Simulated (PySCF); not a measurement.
**Rf⁹⁴⁺ (rutherfordium, charge +94): Hartree-Fock from Schrödinger to Dirac-Coulomb**

Occupied: 1s1/2, 2s1/2, 2p1/2, 2p3/2. Hartree-Fock calculated with PySCF 2.14 in an uncontracted even-tempered set (18 s from 33 bohr⁻², ratio 2.3; 16 p from 40 bohr⁻², ratio 2.3), Gaussian nucleus throughout. NR is non-relativistic, sf-X2C the spin-free one-electron X2C Hamiltonian, X2C adds the bare one-electron spin-orbit term, X2C-SNSO screens it by Boettger's factors, DC is four-component Dirac-Coulomb, and the Gaunt term is added at first order (total energies over the DC spinors, levels after relaxing the spinors in that mean field). QED terms are absent. Levels marked empty are virtual spinors of this ion.

```tsv
Hamiltonian	E (hartree)	E − E(DC) (hartree)	CPU seconds
NR	-20733.2106	3673.2320	0.43
sf-X2C	-24224.1443	182.2983	0.33
X2C	-24390.8178	15.6248	0.32
X2C-SNSO	-24383.1381	23.3045	0.31
DC	-24406.4426	0.0000	21
DC+Gaunt	-24360.5859	45.8567	39
```

| level (eV) | NR | sf-X2C | X2C | X2C-SNSO | DC | DC+Gaunt |
| --- | --- | --- | --- | --- | --- | --- |
| 1s1/2 | -140437.3 | -168781.1 | -168641.2 | -168647.7 | -168962.8 | -168202.7 |
| 2s1/2 | -32826.7 | -41381.4 | -41345.5 | -41347.1 | -41406.2 | -41310.5 |
| 2p1/2 | -32279.8 | -34885.6 | -40670.5 | -40506.8 | -40576.6 | -40411.5 |
| 2p3/2 | -32279.8 | -34885.6 | -33093.9 | -33124.9 | -33156.0 | -33066.3 |
| 3s1/2 (empty) | -13972.7 | -16702.1 | -16695.4 | -16695.7 | -16710.1 | -16683.9 |
| 3p1/2 (empty) | -13782.6 | -14865.3 | -16453.1 | -16409.6 | -16428.5 | -16385.8 |
| 3p3/2 (empty) | -13782.6 | -14865.3 | -14353.0 | -14362.0 | -14368.8 | -14345.0 |

| interval (eV) | sf-X2C | X2C | X2C-SNSO | DC | DC+Gaunt |
| --- | --- | --- | --- | --- | --- |
| 2p3/2 − 2p1/2 | -6.187e-11 | 7577 | 7382 | 7421 | 7345 |
| 3p3/2 − 3p1/2 | -1.568e-09 | 2100 | 2048 | 2060 | 2041 |

Weight of the small component: 1s1/2 0.171, 2s1/2 0.0422, 2p1/2 0.0424, 2p3/2 0.0342, 3s1/2 0.0167, 3p1/2 0.0167, 3p3/2 0.0144.

Koopmans' value for the highest occupied level at DC+Gaunt: 33066.3 eV, against an ionisation energy of 33100 ± 400 eV (theoretical estimate listed by NIST; NIST Atomic Spectra Database, ionization energies); the former lacks relaxation, correlation, QED and recoil.

The whole ladder took 66 s of wall time on 1 thread of Intel(R) Xeon(R) Platinum 8375C CPU @ 2.90GHz (shared host), launched as `OMP_NUM_THREADS=1 python relrun2.py TASK.json OUT` (a driver that calls PySCF for each Hamiltonian).
